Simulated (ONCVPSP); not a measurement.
**Plane-wave convergence, ONCV potential for Th (Z = 90)**

ONCVPSP 4.0.1 input, shortened (lines: element, Z, core and valence counts, functional; n l f; lmax; l rc ep ncon nbas qcut; lloc lpopt rc5 dvloc0; l nproj debl; icmod fcfact rcfact), PBE, scalar-relativistic:

```
  Th 90.00   14    3        4      upf
    1    0    2.00
    2    0    2.00
    2    1    6.00
    3    0    2.00
    3    1    6.00
    3    2   10.00
    4    0    2.00
    4    1    6.00
    4    2   10.00
    4    3   14.00
    5    0    2.00
    5    1    6.00
    5    2   10.00
    6    0    2.00
    6    1    6.00
    6    2    2.00
    7    0    2.00
    3
    0    3.65    0.00    4    8    1.50
    1    3.20    0.00    4    8    5.10
    2    4.00    0.00    4    8    4.60
    3    3.50    0.19    4    9    3.40
    4    5    2.25    2.00
    0    3    0.90
    1    2    1.90
    2    1    2.40
    3    2    2.80
    3    1.50    1.15
```

In the f channel the program set the typed energies aside and used -0.140, 2.660 Ha.

Question: For each optimised wave give the share of its norm inside rc, the residual kinetic energy above qcut (Ha) and the cutoffs (Ha) for errors of 10, 1, 0.1 and 0.01 mHa per electron.

Answer:

| wave | norm inside rc | residual KE | 10 mHa | 1 mHa | 0.1 mHa | 0.01 mHa |
| --- | --- | --- | --- | --- | --- | --- |
| 7s | 0.422 | 5.3e-03 | 0.8 | 3.7 | 11.4 | 13.9 |
| s projector 2 | 0.161 | 1.2e-01 | 2.3 | 7.0 | 13.4 | 15.7 |
| s projector 3 | 0.177 | 3.3e-01 | 6.2 | 20.1 | 23.4 | 29.1 |
| 6p | 0.967 | 5.7e-09 | 3.4 | 4.4 | 5.6 | 8.3 |
| p projector 2 | 0.320 | 2.4e-07 | 3.7 | 7.7 | 10.2 | 11.3 |
| 6d | 0.785 | 1.0e-09 | 3.3 | 4.7 | 6.0 | 7.1 |
| f projector 1 | 0.970 | 1.7e-02 | 7.3 | 25.9 | 31.5 | 46.1 |
| f projector 2 | 0.237 | 1.3e-01 | 32.0 | 37.5 | 50.9 | 78.0 |

The occupied waves need 4.7 Ha and 11 Ha for 1 and 0.1 mHa. The cutoffs count occupied waves only; projector 2 of the f channel, the hardest unoccupied one, needs 37 Ha at the loose tolerance. Note: no bound ghost flagged; GHOST(+) flagged for s at 35.4 eV.

The ONCVPSP run behind this took 5.6 s on one thread (processor not recorded).
